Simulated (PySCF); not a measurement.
Isomers of C4HClN2O, one GFN2-xTB conformer each. Single-point energies are computed at PBE0/pcSseg-1 (PySCF, gas phase, no added dispersion term), electronic only.

Question: Rank them by PBE0/pcSseg-1 energy, lowest first (kJ/mol).
A. `N#Cc1cc(Cl)on1`
B. `C#Cc1noc(Cl)n1`
C. `N#Cc1nc(Cl)co1`
D. `N#CC1=NC=C(Cl)O1`

Answer: C (0.0), D (3.5), A (98.4), B (208.1).

As drawn, the lowest has a C≡N group, which the highest lacks; the highest has a C≡C bond and an N–O linkage, which the lowest lacks. Neighbours about 10 kJ/mol apart or less (N#Cc1nc(Cl)co1 and N#Cc1ncc(Cl)o1) can change places with a better method, another conformer or zero-point energy. GFN2-xTB itself gives, in the same order: 0.0, 2.5, 111.2, 150.0. Both levels put the same isomer lowest; measured from each level's own lowest isomer, the values differ by up to 58.1 kJ/mol (C#Cc1noc(Cl)n1: 150.0 against 208.1).

Question: Which frontier levels, dipoles and rotational constants go with these structures?

Answer: 
```tsv
SMILES	HOMO (eV, PBE0/pcSseg-1)	LUMO (eV)	dipole (D)	A, B, C (MHz)
N#Cc1nc(Cl)co1	-7.96	-2.27	4.12	6137, 962.6, 832.1
N#Cc1ncc(Cl)o1	-7.89	-2.19	4.11	5857, 986.3, 844.1
N#Cc1cc(Cl)on1	-8.48	-2.07	3.97	7109, 913.9, 809.8
C#Cc1noc(Cl)n1	-8.23	-1.77	0.95	6654, 972.5, 848.5
```

Timing: 4 timed runs behind this (PBE0/pcSseg-1 NMR shielding; inputs of 9 atoms) took 27 to 29 s of wall time each, on one thread (processor not recorded).
